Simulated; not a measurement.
A set of 12 reactions (ligand exchange), with CCSD(T)/CBS values in kJ/mol:

```json
{"reaction": "`C[Se]BCF` + HCl → `C[Se]BCl` + `CF`", "ΔE": "-88.7"}
{"reaction": "`COB(C)S` + H–F → `COB(F)S` + CH₄", "ΔE": "-125.8"}
{"reaction": "`O[SiH](O)[O][AlH2]` + `CNC` → `CN(C)[SiH](O)O` + `[OH][AlH2]`", "ΔE": "68.8"}
{"reaction": "`N[Si](N)(F)F` + `C=N` → `C=N[Si](N)(N)F` + H–F", "ΔE": "109.2"}
{"reaction": "`Br[SiH2]C1=CN1` + HBr → `Br[SiH2]Br` + `C1=CN1`", "ΔE": "-58.6"}
{"reaction": "`[F][GeH2][SiH2][SiH3]` + `BO` → `BO[SiH2][GeH2][F]` + SiH₄", "ΔE": "-63.8"}
{"reaction": "`[SiH3]BOCS` + CH₃OH → `COB[SiH3]` + `OCS`", "ΔE": "2.3"}
{"reaction": "`NBO[SiH3]` + HCl → `[SiH3]OBCl` + NH₃", "ΔE": "21.5"}
{"reaction": "`C[SiH](O)[GeH2][OH]` + HBr → `C[SiH](O)Br` + `[OH][GeH3]`", "ΔE": "-107.3"}
{"reaction": "`O[SiH](O)[CH2][GeH3]` + NH₃ → `N[SiH](O)O` + `[CH3][GeH3]`", "ΔE": "-56.2"}
{"reaction": "`O=[CH][SnH2][OH]` + HBr → `[OH][SnH2][Br]` + `C=O`", "ΔE": "-139.3"}
{"reaction": "`[NH2][Ti]([OH])([OH])[F]` + HCl → `[NH2][Ti]([OH])([F])[Cl]` + H₂O", "ΔE": "-39.7"}
```

Program: an electronic-structure code. Geometries: PBE0-D4/def2-TZVP. ΔE: electronic, gas phase. CCSD(T)/CBS adds triple-zeta CCSD(T) − MP2 to the extrapolated MP2 energy (def2 sets, frozen cores). This one scheme is used for every species. DFT in def2-TZVPP. B3LYP here is the variant with VWN-RPA as its local correlation; programs differ in this. def2 core potentials past Kr. For Br, Ge, Se, Sn, Ti outer-core shells are correlated without core-valence functions, which leaves a few kJ/mol of doubt a bond. Scalar relativity is left out up to krypton. One conformer a species, not always the lowest.

Q: Give the mean, mean absolute and largest difference (level minus CCSD(T)/CBS, kJ/mol) for: PBE-D4, r2SCAN-D4, PBE0-D4, B3LYP-D4, ωB97M-V, PBE, r2SCAN, PBE0, HF/def2-TZVPP, CCSD/def2-TZVPP, CCSD(T)/def2-TZVPP, MP2/def2-QZVPP, MP2/CBS(def2), CCSD/CBS(def2). (Best estimate.)

A: Computed: 
```tsv
level	mean	mean absolute	largest
PBE-D4	3.8	6.8	23.9
r2SCAN-D4	0.5	3.5	-12.3
PBE0-D4	1.8	3.7	17.5
B3LYP-D4	0.5	3.6	-12.5
ωB97M-V	-0.4	2.8	-9.3
PBE	3.5	5.9	23.0
r2SCAN	0.2	3.9	-13.7
PBE0	1.4	3.5	16.5
HF/def2-TZVPP	-6.3	15.6	-34.1
CCSD/def2-TZVPP	1.4	4.1	-8.5
CCSD(T)/def2-TZVPP	1.8	2.8	7.9
MP2/def2-QZVPP	-2.9	3.5	-7.7
MP2/CBS(def2)	-3.5	4.3	-9.0
CCSD/CBS(def2)	-0.3	2.7	4.1
```

The largest T1 diagnostic in the set is 0.024, for `[NH2][Ti]([OH])([F])[Cl]` (customary mark 0.02).

CCSD(T)/CBS is a level of theory with its own doubt, and the functionals carry their triple-zeta basis error, so these figures describe this set and don't rank the functionals.

Wall-clock times of runs on species here (2 to 15 atoms): PBE-D4/def2-TZVPP single point (42 runs), 0.2 to 11 s each on 2 to 4 threads, plus one NVIDIA H100 GPU for 3 of the runs; r2SCAN-D4/def2-TZVPP single point (42 runs), 0.45 to 16 s each on 2 to 4 threads, plus one NVIDIA H100 GPU for 3 of the runs; CCSD(T)/def2-QZVPP single point (17 runs), 0.75 to 87 s each on 2 to 4 threads, plus one NVIDIA H100 GPU for 3 of the runs; PBE0-D4/def2-TZVP vibrational analysis (32 runs), 0.8 s to 6.4 min each on 2 to 4 threads. They ran on various AMD EPYC, Arm Neoverse and Intel Xeon processors (where recorded). Some hosts and some GPUs were shared, so the times are rough. The program was a development build.
